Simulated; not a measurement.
Species: No77+. Configuration: [Ar] 3d7.

All-electron calculation, Dirac Kohn-Sham, BLYP, spin-unpolarised, spherical densities, finite nucleus; open shells fill j = l - 1/2 first; Fermi nuclear charge, rms radius 5.9 fm (estimated from 0.836 A^(1/3) + 0.57 fm). Program: a radial shooting solver on a logarithmic mesh with Libxc functionals.

Energy parts (Ry):
| part | energy |
|---|---|
| total | -60529.7930 |
| kinetic | 82226.5457 |
| electron-nucleus | -149278.0729 |
| Hartree | 7222.8970 |
| exchange-correlation | -701.1628 |

Orbitals (lengths in bohr, moments of r in powers of bohr; r(90%) holds 90 % of the orbital's charge):
| orbital | occ. | eigenvalue (Ry) | <r^4> | <r^2> | r(90%) |
|---|---|---|---|---|---|
| 1s1/2 | 2 | -11434.17 | 1.107e-07 | 0.0001929 | 0.0218 |
| 2s1/2 | 2 | -2573.534 | 0.00001392 | 0.002767 | 0.0761 |
| 2p1/2 | 2 | -2511.774 | 7.615e-06 | 0.001849 | 0.0651 |
| 2p3/2 | 4 | -2030.926 | 0.00001743 | 0.002980 | 0.0804 |
| 3s1/2 | 2 | -959.0161 | 0.0004409 | 0.01710 | 0.180 |
| 3p1/2 | 2 | -932.3292 | 0.0003590 | 0.01505 | 0.172 |
| 3p3/2 | 4 | -810.0645 | 0.0006257 | 0.02018 | 0.197 |
| 3d3/2 | 4 | -771.6400 | 0.0003672 | 0.01469 | 0.173 |
| 3d5/2 | 3 | -747.6702 | 0.0004265 | 0.01599 | 0.180 |

The highest occupied level is 3d5/2 at -10172.6 eV. For comparison, the ionisation energy in NIST's Atomic Spectra Database is 10270 eV (theoretical). In exact Kohn-Sham theory the highest level is minus the ionisation energy, but local and semilocal functionals leave it too shallow, through self-interaction and a potential that decays too fast; potentials with the right tail come closer. Summed over all electrons, <r^2> = 0.2733 bohr^2, which gives a Langevin (diamagnetic) susceptibility term of -0.216 x 10^-6 cm^3/mol. The density falls to 0.001 e/bohr^3 at r = 0.45 bohr. The electron density at the nucleus is 1.433e+07 e/bohr^3.

Beside tabulated values, note that spin-unpolarised runs miss the spin-polarisation part of the exchange energy of open shells.

Time and hardware: the run behind this took 0.07 s of wall time on one thread (processor not recorded).
